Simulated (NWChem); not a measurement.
```tsv
	SMILES	formula	geometry optimised at
A	[OH][Ta]([OH])(=[NH])[OH]	TaNH4O3	PBE0/def2-SVP
B	FB(I)I	BI2F	PBE0/def2-SVP
C	S[Si]Cl	SiHSCl, singlet	PBE0/def2-SVP
D	[In][F]	InF, singlet	PBE0/def2-SVP
```

Problem. Rank by dipole moment, lowest first, as NWChem gives it at PBE0/def2-SVP; def2 core potentials past Kr. Flexible species stand in one conformer each, which need not be the lowest.

Solution. B (0.35 D), C (1.89 D), A (2.15 D), D (2.86 D)
